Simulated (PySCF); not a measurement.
PySCF input (M06-2X/def2-TZVPD):

```python
from pyscf import gto, scf, dft

mol = gto.M(
    atom='''
    Mg   -0.00000000   -0.00000000   -0.73136473
    O     0.00000000    0.00000000    1.09704709
    ''',
    basis='def2-tzvpd',
    charge=1,
    spin=1,
    symmetry='C2v',
    verbose=4,
)

mf = dft.UKS(mol, xc='m062x').density_fit(auxbasis='def2-universal-jkfit')
mf.grids.level = 4
mf.conv_tol = 1e-9
mf.max_cycle = 100
mf.max_memory = 1500
mf.kernel()
if not mf.converged:
    mf = mf.newton()
    mf.kernel(mf.make_rdm1())
mf.analyze()
```

End of the output:

```
Extra cycle  E= -274.911944244834  delta_E= -8.64e-12  |g|= 2.76e-06  |ddm|= 5.98e-06
converged SCF energy = -274.911944244834  <S^2> = 0.75635206  2S+1 = 2.006342
**** SCF Summaries ****
Total Energy =                        -274.911944244833535
Nuclear Repulsion Energy =              27.784228745753786
One-electron Energy =                 -433.213346800466184
Two-electron Energy =                  130.517173809878869
Two-electron Coulomb Energy =          155.310270086732260
DFT Exchange-Correlation Energy =      -24.793096276853401
HOMO-LUMO gap [eV] =                     5.838357443252051
Wave-function symmetry = B2
alpha occupancy for each irrep:     A1   A2   B1   B2
                                     6    0    2    2
beta  occupancy for each irrep:     A1   A2   B1   B2
                                     6    0    2    1
**** MO energy ****
alpha MO #1 (A1 #1), energy= -47.9307389166244 occ= 1
alpha MO #2 (A1 #2), energy= -19.842627572292 occ= 1
alpha MO #3 (A1 #3), energy= -3.67796663371922 occ= 1
alpha MO #4 (B2 #1), energy= -2.37056327628195 occ= 1
alpha MO #5 (B1 #1), energy= -2.36944668651802 occ= 1
alpha MO #6 (A1 #4), energy= -2.36675999666459 occ= 1
alpha MO #7 (A1 #5), energy= -1.23910585519135 occ= 1
alpha MO #8 (B2 #2), energy= -0.649807170146233 occ= 1
alpha MO #9 (A1 #6), energy= -0.61785813883067 occ= 1
alpha MO #10 (B1 #2), energy= -0.589755765477647 occ= 1
alpha MO #11 (A1 #7), energy= -0.338962043083775 occ= 0
alpha MO #12 (B2 #3), energy= -0.211743356876235 occ= 0
alpha MO #13 (B1 #3), energy= -0.210234980274077 occ= 0
alpha MO #14 (A1 #8), energy= -0.157841177335882 occ= 0
alpha MO #15 (A1 #9), energy= -0.107326978063134 occ= 0
alpha MO #16 (A2 #1), energy= -0.0718043856324879 occ= 0
alpha MO #17 (A1 #10), energy= -0.0717921074306831 occ= 0
alpha MO #18 (B2 #4), energy= -0.0714601373578176 occ= 0
alpha MO #19 (B1 #4), energy= -0.0694369822104042 occ= 0
alpha MO #20 (A1 #11), energy= -0.0534602429414 occ= 0
alpha MO #21 (B2 #5), energy= -0.0382203627909448 occ= 0
alpha MO #22 (B1 #5), energy= -0.0340833425808862 occ= 0
alpha MO #23 (A1 #12), energy= -0.000941242581369295 occ= 0
alpha MO #24 (B2 #6), energy= 0.0221726225539003 occ= 0
alpha MO #25 (B1 #6), energy= 0.0254648417042072 occ= 0
alpha MO #26 (A1 #13), energy= 0.0442467657716108 occ= 0
alpha MO #27 (A1 #14), energy= 0.103619393090646 occ= 0
alpha MO #28 (B2 #7), energy= 0.138400550900291 occ= 0
alpha MO #29 (B1 #7), energy= 0.138793745889614 occ= 0
alpha MO #30 (A1 #15), energy= 0.211432708273435 occ= 0
alpha MO #31 (A2 #2), energy= 0.269086193012318 occ= 0
alpha MO #32 (A1 #16), energy= 0.270312180280335 occ= 0
alpha MO #33 (B2 #8), energy= 0.321504004394998 occ= 0
alpha MO #34 (B1 #8), energy= 0.329666477189329 occ= 0
alpha MO #35 (A2 #3), energy= 0.3654316685643 occ= 0
alpha MO #36 (A1 #17), energy= 0.365998101674092 occ= 0
alpha MO #37 (A1 #18), energy= 0.381351217327946 occ= 0
alpha MO #38 (B2 #9), energy= 0.453409702005174 occ= 0
alpha MO #39 (B1 #9), energy= 0.465037663733796 occ= 0
alpha MO #40 (A1 #19), energy= 0.573676031811594 occ= 0
alpha MO #41 (B2 #10), energy= 0.602718971099587 occ= 0
alpha MO #42 (B1 #10), energy= 0.606722979114013 occ= 0
alpha MO #43 (A1 #20), energy= 0.707518360319575 occ= 0
alpha MO #44 (A1 #21), energy= 0.852539061686123 occ= 0
alpha MO #45 (A1 #22), energy= 1.5715546100715 occ= 0
alpha MO #46 (A2 #4), energy= 1.57385809528481 occ= 0
alpha MO #47 (A1 #23), energy= 1.58592720717696 occ= 0
alpha MO #48 (B2 #11), energy= 1.59131626152797 occ= 0
alpha MO #49 (B1 #11), energy= 1.6002092489657 occ= 0
alpha MO #50 (B2 #12), energy= 1.64390302917971 occ= 0
alpha MO #51 (B1 #12), energy= 1.66209086261904 occ= 0
alpha MO #52 (A1 #24), energy= 1.93301476584654 occ= 0
alpha MO #53 (B2 #13), energy= 2.52835787372066 occ= 0
alpha MO #54 (B1 #13), energy= 2.57346266697634 occ= 0
alpha MO #55 (A1 #25), energy= 2.77865766144767 occ= 0
alpha MO #56 (A1 #26), energy= 2.89947135454818 occ= 0
alpha MO #57 (A1 #27), energy= 4.39968746037193 occ= 0
alpha MO #58 (B2 #14), energy= 4.94786116230918 occ= 0
alpha MO #59 (A1 #28), energy= 4.94901393049327 occ= 0
alpha MO #60 (B1 #14), energy= 4.95241589458101 occ= 0
alpha MO #61 (A2 #5), energy= 4.95378631850994 occ= 0
alpha MO #62 (B2 #15), energy= 4.98093507377056 occ= 0
alpha MO #63 (B1 #15), energy= 5.01949370997231 occ= 0
alpha MO #64 (A1 #29), energy= 5.0786507522168 occ= 0
alpha MO #65 (A1 #30), energy= 6.12697377256502 occ= 0
alpha MO #66 (A2 #6), energy= 6.13188743896953 occ= 0
alpha MO #67 (B2 #16), energy= 6.15055203022147 occ= 0
alpha MO #68 (B1 #16), energy= 6.19821102538987 occ= 0
alpha MO #69 (A1 #31), energy= 6.24381327207405 occ= 0
alpha MO #70 (A2 #7), energy= 6.24389019598823 occ= 0
alpha MO #71 (B2 #17), energy= 6.29451022613498 occ= 0
alpha MO #72 (B1 #17), energy= 6.30309691180604 occ= 0
alpha MO #73 (A1 #32), energy= 6.3472367535542 occ= 0
alpha MO #74 (A1 #33), energy= 6.37588367193641 occ= 0
alpha MO #75 (A1 #34), energy= 43.2569657901461 occ= 0
beta  MO #1 (A1 #1), energy= -47.9309565468155 occ= 1
beta  MO #2 (A1 #2), energy= -19.8273176238932 occ= 1
beta  MO #3 (A1 #3), energy= -3.67848427420874 occ= 1
beta  MO #4 (B2 #1), energy= -2.37014015762072 occ= 1
beta  MO #5 (B1 #1), energy= -2.36976857239005 occ= 1
beta  MO #6 (A1 #4), energy= -2.36682879658975 occ= 1
beta  MO #7 (A1 #5), energy= -1.15066075232697 occ= 1
beta  MO #8 (A1 #6), energy= -0.580001920012606 occ= 1
beta  MO #9 (B1 #2), energy= -0.553517723524343 occ= 1
beta  MO #10 (A1 #7), energy= -0.316192349416603 occ= 0
beta  MO #11 (B2 #2), energy= -0.282940014871014 occ= 0
beta  MO #12 (B1 #3), energy= -0.195010438935314 occ= 0
beta  MO #13 (B2 #3), energy= -0.182430898642852 occ= 0
beta  MO #14 (A1 #8), energy= -0.155961778059613 occ= 0
beta  MO #15 (A1 #9), energy= -0.108690756677801 occ= 0
beta  MO #16 (B1 #4), energy= -0.0717638662465374 occ= 0
beta  MO #17 (B2 #4), energy= -0.0682845705186992 occ= 0
beta  MO #18 (A1 #10), energy= -0.0655600382599927 occ= 0
beta  MO #19 (A2 #1), energy= -0.0647047506555891 occ= 0
beta  MO #20 (A1 #11), energy= -0.0502449334448724 occ= 0
beta  MO #21 (B1 #5), energy= -0.0294179628735893 occ= 0
beta  MO #22 (B2 #5), energy= -0.0240354841817956 occ= 0
beta  MO #23 (A1 #12), energy= -0.00245811792247456 occ= 0
beta  MO #24 (B1 #6), energy= 0.0265269738935929 occ= 0
beta  MO #25 (B2 #6), energy= 0.0268645407235519 occ= 0
beta  MO #26 (A1 #13), energy= 0.0404032763793883 occ= 0
beta  MO #27 (A1 #14), energy= 0.0990318313912795 occ= 0
[...]
```
